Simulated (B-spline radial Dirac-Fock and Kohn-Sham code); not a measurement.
## Core and valence levels of Bi⁵⁺

System: Bi⁵⁺ in the configuration [Xe] 4f14 5d10, inside a Watson sphere of charge -5 and radius 1.8 Å (a model of the Madelung potential; inside it an electron's potential energy is raised by 40.0 eV); nuclear rms radius 5.5211 fm (A = 209).

Method: Dirac-Fock (average of configuration) total-energy differences with a finite nucleus, the Breit interaction including its frequency dependence, and self-energy and vacuum-polarisation corrections. Computed with a B-spline atomic structure program. Correlation energy is missing from these numbers. Energies are counted from the vacuum level.

All terms are in eV, carry their sign (relaxation lowers the binding energy) and add up to the binding energy; ⟨r⟩ is the mean radius of the orbital in the initial state.

```
subshell  −ε (Koopmans)  relaxation    Breit      QED  binding energy  ⟨r⟩ (bohr)
       K        91157.6      -94.22  -336.59  -178.25         90548.5       0.016
      L1        16542.9      -55.86   -39.57   -27.68         16419.8       0.066
      L2        15865.2      -60.97   -65.50    -0.97         15737.8       0.054
      L3        13542.0      -56.60   -37.53    -3.19         13444.7       0.063
      M1         4077.3      -30.60    -7.44    -6.49          4032.7       0.171
      M2         3772.8      -31.92   -12.71    -0.41          3727.7       0.162
      M3         3246.1      -29.51    -6.72    -0.83          3209.0       0.178
      M4         2753.0      -32.77    -5.55     0.47          2715.1       0.155
      M5         2642.3      -31.94    -3.58     0.18          2607.0       0.160
      N1          987.0      -12.31    -1.56    -1.65           971.4       0.377
      N2          853.7      -12.31    -2.76    -0.08           838.6       0.378
      N3          722.2      -10.96    -1.24    -0.18           709.8       0.411
      N4          505.3      -10.92    -0.79     0.12           493.7       0.415
      N5          480.5      -10.50    -0.35     0.06           469.7       0.426
      N6          197.2      -10.60     0.13     0.09           186.8       0.436
      N7          191.5      -10.38     0.31     0.07           181.5       0.442
      O1          195.9       -2.79    -0.28    -0.35           192.5       0.842
      O2          147.8       -2.48    -0.46    -0.01           144.9       0.893
      O3          122.4       -1.99    -0.17    -0.03           120.2       0.974
      O4          51.33       -1.37    -0.05     0.02           49.93       1.165
      O5          48.02       -1.24     0.01     0.01           46.80       1.201
```

For the deepest level, K (1s), the Breit terms make up -0.372 % of the binding energy, QED -0.197 % and orbital relaxation -0.104 %.

Spin-orbit splittings: 2p 2293.1 eV, 3p 518.7 eV, 3d 108.1 eV, 4p 128.7 eV, 4d 24.02 eV, 4f 5.29 eV, 5p 24.69 eV, 5d 3.13 eV.
